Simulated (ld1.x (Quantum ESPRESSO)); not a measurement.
**astatine (At): one change to a TM potential, before and after**

- Element: At (Z = 85)
- Generator: ld1.x (Quantum ESPRESSO) 7.5
- Type: norm-conserving Troullier–Martins (Kleinman–Bylander form)
- Functional: PBE
- Relativity: fully relativistic
- Frozen core: [Xe] 4f14 5d10
- Valence charge: 7
- Reference configuration: 6s2 6p3.5 (charge +1.5)
- Partial waves: 6s (bound): rc 1.50 bohr; 6p (bound): rc 2.25 bohr; 6d channel at -0.05 Ry: rc 1.85 bohr
- Local potential: the d channel
- Core correction: a·sin(br)/r model core, default radius (core density twice the valence density)

Open shells are filled in proportion to 2j + 1 (rel_dist='average').

All-electron outer shells of the reference configuration (PBE, scalar-relativistic, ld1.x):

| shell | level (eV) | outermost node (bohr) | outermost maximum (bohr) |
| --- | --- | --- | --- |
| 6s | -32.46 | 0.93 | 1.70 |
| 6p | -18.68 | 1.07 | 2.11 |

Change: all radii but the core radius scaled by about 1.40 (s 2.10, p 3.14, d 2.58 bohr).

Cutoffs: the cutoffs (Ry, on a coarse ladder) from which the occupation-weighted sum of valence levels, in a spherical-Bessel basis at the reference potential, stays within 10 and 1 mRy of its value at 400 Ry; they do not see the model core or the augmentation charge, which bear on the density cutoff. Errors are all-electron minus pseudo energies relative to the spin-unpolarised reference configuration.

Question: Predict the effect on cutoff, ghosts and configuration errors.

Answer: The potential gets softer (55 Ry and 110 Ry → 30 Ry and 50 Ry); the bound ghosts move from p, s to s; of the 7 tests that both files solve, the error grows in 3 and shrinks in 3 by more than 15 % and 0.3 meV (median size 16.1 → 26.3 meV). A larger radius leaves more room for a smooth pseudo-wave, so fewer plane waves are needed.

```tsv
quantity	base	changed
cutoff, loose	55 Ry	30 Ry
cutoff, tight	110 Ry	50 Ry
loose cutoff by channel (10 mRy a level)	s 35 Ry, p 15 Ry	s 25 Ry, p 6 Ry
bound ghosts	s, p1/2, p3/2	s
error for 6s2 6p5, meV [ΔE -19.09 eV]	-13	+26
error for 6s2 6p4, meV [ΔE -8.39 eV]	-2.4	+3.3
error for 6s2 6p3, meV [ΔE 10.55 eV]	-3.6	+3.5
error for 6s2 6p5.3, meV [ΔE -20.83 eV]	-16	+36
error for 6s2 6p1, meV [ΔE 75.86 eV]	-168	+77
error for 6s2 6p2, meV [ΔE 38.44 eV]	-45	+31
error for 6s1 6p6, meV [ΔE -6.58 eV]	-20	+2.8
```

 A true bound ghost makes a file unfit for plane-wave use even where its test errors are small: the radial tests pick states by their node count and pass the ghost by.

Time and hardware: two timed runs behind this took 1.6 s of wall time each, on one thread (processor not recorded).
